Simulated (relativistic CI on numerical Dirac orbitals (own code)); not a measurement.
What each ingredient does to the levels of Lv XCV

Base calculation: Dirac-Coulomb-Breit CI, separate exchange-only KLI orbitals for each configuration, model QED, unscaled Slater integrals.

Configuration list (outside the closed core [Ne]): 3s²3p⁶3d⁴, 3s²3p⁵3d⁵, 3s²3p⁴3d⁶, 3s3p⁶3d⁵, 3p⁶3d⁶, 3s²3p⁶3d³4s, 3s3p⁵3d⁶, 3s²3p⁶3d³4p, 3s²3p⁶3d³4d, 3s²3p⁴3d⁵4s, 3s²3p⁵3d⁴4s, 3s²3p⁶3d³4f, 3s²3p⁶3d²4s², 3s²3p⁴3d⁵4p, 3s²3p⁵3d⁴4p, 3s²3p⁶3d²4s4p, 3s²3p⁶3d²4s4d, 3s²3p⁵3d³4s², 3s²3p⁶3d³5s, 3s²3p⁶3d²4p², 3s²3p⁶3d³5p, 3s²3p⁶3d²4p4d, 3s²3p⁵3d³4s4p, 3s3p⁶3d⁴4s, 3s²3p⁶3d³5d, 3s²3p⁶3d³5g, 3s3p⁶3d³4s², 3s²3p⁶3d³6s. Levels of other configurations are missing.

The lowest level and the first level of each name with at least 55 % of one term (blank where a level has no safe partner in the second run):

```csv
Level,Base (eV),Shift (eV)
3s²3p⁶3d⁴ ³P0,0.00,0.00
3s²3p⁶3d⁴ ⁵D2,1165.77,-0.02
3s²3p⁶3d⁴ ⁵D0,1168.81,-0.02
3s²3p⁶3d⁴ ³H5,1175.66,-0.02
3s²3p⁶3d⁴ ¹I6,1177.36,-0.02
3s²3p⁶3d⁴ ³F4,1232.24,-0.03
3s²3p⁶3d⁴ ¹S0,1296.47,-0.03
3s²3p⁶3d⁴ ³H6,1770.33,-0.03
3s²3p⁶3d⁴ ³G5,1772.63,-0.03
3s²3p⁵3d⁵ ³P°0,1798.14,-1.40
```

At this charge energies of transitions that change n are usually good to better than 1 %, and those within a shell (Δn = 0) to a few per cent.

Q: One thing was changed in a second run, which moved the levels as shown. Which?
A. Breit term removed
B. QED terms removed
C. one mean potential for all configurations
D. configuration mixing switched off

A: C. One mean potential for all configurations. One potential for all configurations removes the relaxation of the orbitals, which moves whole configurations and changes the integrals a little.

LS names give the leading component of a level, which can be under half, so a name can repeat, a term be missing and a line seem to break the LS rules.

Two timed runs behind this took 27 s of wall time each, on one thread (processor not recorded).
